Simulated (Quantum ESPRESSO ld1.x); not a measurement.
Fm+, 99 electrons, occupied as [Rn] 5f12 7s1. All-electron calculation, scalar-relativistic Kohn-Sham, LDA (Slater exchange, Perdew-Wang correlation), spin-polarised, spherical densities, point nucleus; open shells are filled with parallel spins first. Program: ld1.x of Quantum ESPRESSO 7.5.

Radial electron density D(r) = 4 pi r^2 rho(r):

```
   r/bohr * D(r) (the largest magnitude, 196, reaches the edge; | marks zero)
 0.002466 |                        *
 0.003396 |                               *
  0.00463 |                                     *
 0.006376 |                                         *
 0.008781 |                                        *
  0.01209 |                                    *
  0.01665 |                                    *
   0.0227 |                                          *
  0.03127 |                                                     *
  0.04306 |                                                      *
   0.0593 |                                             *
  0.08085 |                                                *
   0.1113 |                                                      *
   0.1533 |                                       *
   0.2112 |                                     *
   0.2908 |                                      *
   0.3965 |                   *
    0.546 |              *
   0.7519 |           *
    1.035 |      *
    1.412 |   *
    1.944 |*
    2.677 *
    3.687 *
    5.078 *
    6.923 *
    9.534 *
```

D(r) has 4 maxima, at r = 0.00712, 0.0374, 0.106, 0.255 bohr, and minima at 0.0151, 0.0662, 0.184 bohr, inside which lie 1.82, 10.74, 30.19 electrons.

Timing: the calculation behind this took 1.1 s of wall time on one thread (processor not recorded).
